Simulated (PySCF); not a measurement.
Identify the unknown among the candidates.

All candidates are C5H8O2.

| technique | computed result |
| --- | --- |
| Polarisability | 69.5 au [B3LYP/def2-SVPD] |
| UV, strongest line | among the 8 lowest singlet transitions: S8 at 7.22 eV (172 nm, f = 0.221) [TDDFT B3LYP/def2-SVPD] |
| UV, first state | lowest singlet excitation: 4.20 eV (295 nm, f = 0.000) [TDDFT B3LYP/def2-SVPD] |
| Dipole | 2.89 D [B3LYP/def2-SVPD] |
| Rotational structure | rotational constants A, B, C: 8.828, 1.114, 1.078 GHz [GFN2-xTB] |
| Triplet | lowest triplet excitation (Tamm–Dancoff): 3.60 eV [TDA B3LYP/def2-SVPD] |

Electronic properties: PySCF, gas phase, density fitting. Levels stand in brackets. Isolated species at its GFN2-xTB geometry (one conformer only).

Task: Which candidate is it?
A. `C=COCCC=O`
B. `C=COC(=O)CC`
C. `C[C@@H]1CC(=O)CO1`

Result: A. It is `C=COCCC=O`. Numbering: `[CH2:1]=[CH:2][O:3][CH2:4][CH2:5][CH:6]=[O:7]`. Its formula, C5H8O2, gives 2 degrees of unsaturation: 0 rings and 2 π bonds in the structure found. S1 is mainly HOMO−1→LUMO (weight 0.86); the largest Löwdin shares of the orbital it empties are 0.56 on the aldehyde oxygen, 0.15 on the aldehyde carbon, 0.10 on the sp3 carbon next to a carbonyl and 0.08 on the formyl hydrogen, of the orbital it fills 0.40 on the aldehyde carbon, 0.34 on the aldehyde oxygen, 0.08 on the sp3 carbon next to a carbonyl and 0.06 on the formyl hydrogen. The optimised geometry has point group C1 and is an asymmetric top.

The others, at the same levels:
- `C=COC(=O)CC` fails: its computed lowest singlet excitation is 5.73 eV (216 nm, f = 0.001) (against 4.20 eV), lowest triplet excitation (Tamm–Dancoff) is 4.27 eV (against 3.60 eV) and strongest line among the 8 lowest singlet transitions is S2 at 6.10 eV (203 nm, f = 0.315) (against S8 at 7.22 eV).
- `C[C@@H]1CC(=O)CO1` fails: its computed static isotropic polarisability is 64.9 au (against 69.5 au), rotational constant A is 5.899 GHz (against 8.828 GHz) and smallest rotational constant is 1.611 GHz (against 1.078 GHz).

Each candidate is one conformer, not necessarily the lowest. The conformers computed, where there is a choice (atom-mapped SMILES and torsion angles):
- `[CH2:1]=[CH:2][O:3][CH2:4][CH2:5][CH:6]=[O:7]`: C1–C2–O3–C4 0°, C2–O3–C4–C5 180°, O3–C4–C5–C6 -66°, C4–C5–C6–O7 -137°
- `[CH2:1]=[CH:2][O:3][C:4](=[O:5])[CH2:6][CH3:7]`: C1–C2–O3–C4 180°, C2–O3–C4–O5 0°, O3–C4–C6–C7 180°

The conformers of `C[C@@H]1CC(=O)CO1` aren't listed.

Cost: 3 timed runs behind this (TDDFT B3LYP/def2-SVPD; inputs of 15 atoms) took 30 to 59 s of wall time each, on one thread of Arm Neoverse N1 (where recorded). Some hosts were shared, so the times are rough.
